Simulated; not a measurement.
Ts I, 117 electrons, occupied as [Rn] 5f14 6d10 7s1.5 7p5.5 (fractional occupations, a model configuration). Method: scalar-relativistic Kohn-Sham, PBE, spin-polarised, spherical densities, finite nucleus; open shells are filled with parallel spins first (spin-orbit coupling, left out, can overturn this in heavy ions); Fermi nuclear charge, rms radius 6.13 fm (estimated from 0.836 A^(1/3) + 0.57 fm); computed with a radial shooting solver on a logarithmic mesh with Libxc functionals. Some entries of the table are withheld. Estimate them.

orbital  occ.  eigenvalue (eV)  <1/r> (bohr^-1)
1s up       1        -217277.9            211.7
1s down     1        -217277.9            211.7
2s up       1        -45275.26            49.91
2s down     1        -45275.25            49.91
2p up       3        -32823.03            33.37
2p down     3        -32823.02            33.37
3s up       1        -12279.11            17.51
3s down     1        -12279.10            17.51
3p up       3        -8978.830            13.09
3p down     3        -8978.817            13.09
3d up       5        -7163.135            11.66
3d down     5        -7163.123            11.66
4s up       1        -3599.562            7.609
4s down     1        -3599.545            7.609
4p up       3        -2534.153            5.985
4p down     3        -2534.134            5.985
4d up       5        -1844.979            5.322
4d down     5        -1844.959            5.322
4f up       7        -1229.871            4.944
4f down     7        -1229.852            4.944
5s up       1        -986.2048            3.621
5s down     1        -986.1768            3.621
5p up       3        -627.4613            2.891
5p down     3        -627.4316            2.891
5d up       5        -371.8438            2.477
5d down     5        -371.8052            2.477
6s up       1        -207.2318            1.695
6s down     1        -207.1685            1.695
5f up       7        -141.3484            2.067
5f down     7        -141.3009            2.067
6p up       3        -104.2378            1.298
6p down     3        -104.1411            1.298
6d up       5              (1)              (2)
6d down     5              (3)              (4)
7s up       1              (5)           0.6968
7s down   0.5              (6)           0.6980
7p up       3          -6.7455           0.4512
7p down   2.5          -6.2933           0.4460

Answer. 
(1) 6d up eigenvalue (eV): -32.2846
(2) 6d up <1/r> (bohr^-1): 0.9631
(3) 6d down eigenvalue (eV): -32.0154
(4) 6d down <1/r> (bohr^-1): 0.9660
(5) 7s up eigenvalue (eV): -25.5232
(6) 7s down eigenvalue (eV): -24.9939

The run behind this needed 0.4 s on one thread (processor not recorded).
